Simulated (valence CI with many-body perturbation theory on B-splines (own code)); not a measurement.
**Ds⁹⁶⁺ in brief**

Method: configuration interaction combined with many-body perturbation theory (CI+MBPT): four valence electrons over a frozen Dirac-Fock core [Ne], radial functions for each j: 9 s, 9 p, 8 d, 6 f, 3 g, 1 h, with the one-electron correlation potential Σ1, the two-electron term Σ2, the three-electron term Σ3, Breit, model QED; selected CI, second order for the rest, scaled by the run's own slope (own B-spline code, finite nucleus).

No measured spectrum was set against this ion. As an estimate, large intervals hold to a few tenths of a per cent, small ones and those within an open d or f shell to about a per cent.

Levels are named by their leading jj configuration (3d3/2^4 stands for four electrons in 3d with j = 3/2), which in mixed levels can hold well under half, so a name can repeat and another be missing.

Rates and lifetimes use the calculated energies. Strong lines usually hold to 10 to 20 %, long lifetimes can be off by a factor of two.

(1) What is the ground level?

(2) What are the static dipole polarisabilities of the lowest levels?

(3) What is the ionisation energy?

(4) Name the longest-lived excited levels whose lifetime is computed, and their main decay.

(5) How well does LS coupling describe the low levels?

Results:

(1) (3s^2 3p1/2^2) J=0, composition 67 % 3s²3p² ³P + 33 % 3s²3p² ¹S.

(2) (3s^2 3p1/2^2) J=0 0.000167 bohr³, of which the core gives 6.79e-06.

(3) 18379 eV; NIST lists 18400 ± 400 eV (theoretical).

(4) (3s^2 3p1/2 3p3/2) J=2 at 2701.6 eV lives 76.3 ps, mostly by E2 to (3s^2 3p1/2^2) J=0; (3s^2 3p1/2 3d3/2) J=2 at 3053.3 eV lives 30.4 ps, mostly by E1 to (3s^2 3p1/2 3p3/2) J=2.

(5) Among the lowest 20 levels the leading LS term, summed over configurations, holds 58 % on average. For single configurations the figures are 53 % in LS and 91 % in jj coupling. Terms mix most in the J = 2 level at 3942.5 eV, where the leading one holds 27 %.

The run behind this took 24 s (wall time) on one thread of Arm Neoverse V2. The host was shared with other jobs.
